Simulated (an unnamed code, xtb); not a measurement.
One start, two levels: C2H4N (intended: SMILES [CH2]N=C), positions of C1 and N2 exchanged.

```xyz
7

C     -0.5473     0.0222     0.0410
N     -0.0828     0.6361    -0.9901
C      0.0154    -0.6323     0.9977
H      0.8936     0.4315    -1.4273
H     -0.7283     1.3354    -1.4919
H     -0.5979    -1.3058     1.5716
H      1.0473    -0.4871     1.2990
```
Charge 0, spin multiplicity 2.

With GFN2-xTB in xtb the first stationary point (minimum) lies 0.305 eV below the start; it keeps the bonding that the shown geometry already has, which is not the intended one; point group C1.

### Question
What does CAM-B3LYP/def2-TZVP, unrestricted in the unnamed code give from the same start?

### Answer
The same connectivity: the first stationary point (minimum) lies 0.374 eV below the start; it keeps the bonding that the shown geometry already has, which is not the intended one; point group C1.
Distances (Å): C1–N2 1.349, C1–C3 1.313, N2–H4 1.009, N2–H5 1.005, C3–H6 1.081, C3–H7 1.089; angles (°): N2–C1–C3 133.9, C1–N2–H4 118.9, C1–N2–H5 118.5, H4–N2–H5 114.8, C1–C3–H6 121.3, C1–C3–H7 121.3, H6–C3–H7 117.4. GFN2-xTB: This xTB method has no spin polarisation; the multiplicity only sets the occupations.
CAM-B3LYP: Another start of this set ends 0.52 eV lower at this level (the intended structure, SMILES [CH2]N=C; C2v).
CAM-B3LYP: <S²> = 0.75. Bonds are judged by distance (1.2 times the sum of covalent radii, 1.32 for bridging hydrogen, 1.5 where pieces are held stiffly; atoms across a flat four-ring of two O, N, S or halogen bridges, and doubly bridged s-block atoms, are not joined).
